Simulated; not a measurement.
The gradient vanishes at this geometry of CH6Si3.

```xyz
10

Si     1.5623    -0.0420    -0.6114
Si     0.3216    -2.0111     0.1583
C     -1.0983    -0.7580     0.5417
Si    -0.4531     0.9501     0.0442
H      1.9101    -0.0064    -2.0629
H      2.7897     0.3095     0.1624
H     -2.0009    -1.0820     0.0052
H     -1.3694    -0.8552     1.6021
H     -0.3924     1.9051     1.1900
H     -1.2695     1.5900    -1.0294
```
Charge 0, spin multiplicity 1.

Problem. A frequency calculation with PBE0/def2-TZVP, restricted follows. What does it show?

Solution. Saddle of order 2, 167i, 51i cm⁻¹. Vibrational wavenumbers (cm⁻¹): 167i, 51i, 287, 298, 371, 380, 438, 559, 572, 635, 659, 701 (the lowest ones). The lowest imaginary mode moves mainly H8, H7. Stepping along it and relaxing lowers the energy by 21.65 kJ/mol: the bonds are kept (that point against this one: sorted bond angles differing by up to 10°; Si–C–Si–Si torsions 39/41° against 0°), and the point group is then C1 (minimum).
